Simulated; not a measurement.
**Which method gave which barrier?**

Saddle point of C₂H₈OSi, closed shell (C₂H₈OSi (CO[SiH2]C) → CH₆Si ([CH3][SiH3]) + CH₂O ([CH2][O]); bonds formed: Si1–H4; bonds broken: Si1–O2, C3–H4), PBE0-D4/def2-TZVP structure:

Si1  (-0.297, 0.691, 0.356)
O2  (1.369, -0.686, 0.281)
C3  (0.517, -1.357, 0.949)
H4  (-0.766, -0.724, 0.950)
H5  (0.553, 1.400, 1.332)
H6  (-1.683, 1.247, 0.617)
C7  (-0.104, 0.770, -1.487)
H8  (0.571, -1.389, 2.053)
H9  (0.085, -2.286, 0.529)
H10  (-0.692, 1.610, -1.868)
H11  (-0.493, -0.146, -1.939)
H12  (0.941, 0.869, -1.774)
(Å)

Computed with an electronic-structure code (basis: def2-TZVPP, with def2-QZVPP for the basis limit); correlated methods freeze the cores. B3LYP uses VWN-RPA correlation. Extrapolation: Hartree–Fock as exp(−7.88 √X), correlation as X^−2.97. Four methods, as single points on the PBE0-D4 structures, gave these electronic barriers from the start structure: 72.75, 77.34, 83.35, 90.40 kcal/mol.

Task: The methods were, in alphabetical order, B3LYP-D4, BHLYP-D4, BLYP-D4, HF. Which gave which? (A judgement: the text doesn't fix the answer.)

Result: By the calculation: BLYP-D4 72.75; B3LYP-D4 77.34; BHLYP-D4 83.35; HF 90.40 kcal/mol. For comparison, CCSD(T) at an estimated basis limit (MP2 extrapolated from triple and quadruple zeta, plus CCSD(T) − MP2 in triple zeta) gives 79.48 kcal/mol.

No T1 diagnostic of these runs exceeds 0.016.

Labels in which every atom is bracketed show which atoms are joined, not bond orders.

For scale, one of the runs: CCSD(T)/def2-TZVPP, 247 basis functions, launched by `dft run in.yaml --threads 4 --pin off --events-out ev --progress --plain --max-ram 9574MiB`. The run took 2 min on 4 CPU threads of an Arm Neoverse V1 (shared host), with 5.1 GiB of host memory at its peak.
